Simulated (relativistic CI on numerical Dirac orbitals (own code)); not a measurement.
Cubic crystal-field splitting of Lr⁴⁺ by operator equivalents

Problem. Lr⁴⁺ (5f13) sits in a cubic field with the Wybourne parameters B⁴₀ = -1440 and B⁶₀ = -2640 cm⁻¹. Find the levels of its ground J multiplet, neglecting the mixing with the other J.

Working.
1. One f hole has the ground level ²F7/2 with g_J = 8/7 and the Stevens factors β = −2/1155 and γ = 4/27027.
2. Stevens form: B₄ = β B⁴₀/8 = 0.3117 and B₆ = γ B⁶₀/16 = -0.02442 cm⁻¹, in H = B₄(O₄⁰ + 5O₄⁴) + B₆(O₆⁰ − 21O₆⁴).
3. For J = 7/2 the eigenvalues are E(Γ6) = 840B₄ − 25200B₆ = 877.2, E(Γ7) = −1080B₄ − 15120B₆ = 32.6 and E(Γ8) = 120B₄ + 20160B₆ = -454.9 cm⁻¹.
4. Order and energies above the lowest: Γ8 0.0, Γ7 487.5, Γ6 1332.1 cm⁻¹. The Γ8 quartet has no single g value.

Check. Diagonalising spin-orbit coupling (free-ion gap 20568 cm⁻¹, from a Dirac-Coulomb-Breit calculation) and field together in all 14 states gives Γ8 0.0, Γ7 478.4, Γ6 1378.6 cm⁻¹. The other multiplet starts at 20850 cm⁻¹; the differences from the hand values come from J mixing and grow with the ratio of the field to that gap.
